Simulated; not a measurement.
Values are calculated unless marked as measured or tabulated.
Hg5+, configuration [Xe] 4f14 5d(3/2: 4, 5/2: 2) 6s1 (not the ground configuration). Code: a radial shooting solver on a logarithmic mesh with Libxc functionals. Model: Dirac Kohn-Sham, PBE, spin-unpolarised, spherical densities, finite nucleus; Fermi nuclear charge, rms radius 5.4648 fm.

Unscreened Slater integrals over Kohn-Sham orbitals (eV). Large and small components are both included.

integral          value
F0(6s1/2,6s1/2)  12.253
F0(6s1/2,5d5/2)  14.161
G2(6s1/2,5d5/2)  3.1789
F0(6s1/2,5d3/2)  14.241
G2(6s1/2,5d3/2)  2.9597
F0(6s1/2,5p3/2)  14.768
G1(6s1/2,5p3/2)  1.4552
F0(5d5/2,5d5/2)  18.915
F2(5d5/2,5d5/2)  10.049
F4(5d5/2,5d5/2)  6.7660
F0(5d5/2,5d3/2)  19.155
F2(5d5/2,5d3/2)  10.166
G2(5d5/2,5d3/2)  10.151
G4(5d5/2,5d3/2)  6.8361
F0(5d5/2,5p3/2)  20.797
F2(5d5/2,5p3/2)  10.725
G1(5d5/2,5p3/2)  13.206
G3(5d5/2,5p3/2)  8.2623
F0(5d3/2,5d3/2)  19.407
F2(5d3/2,5d3/2)  10.303
F0(5d3/2,5p3/2)  21.139
F2(5d3/2,5p3/2)  11.002
G1(5d3/2,5p3/2)  13.719
G3(5d3/2,5p3/2)  8.5838
F0(5p3/2,5p3/2)  23.543
F2(5p3/2,5p3/2)  12.749

Time and hardware: the run behind this took 0.12 s of wall time on one thread (processor not recorded).
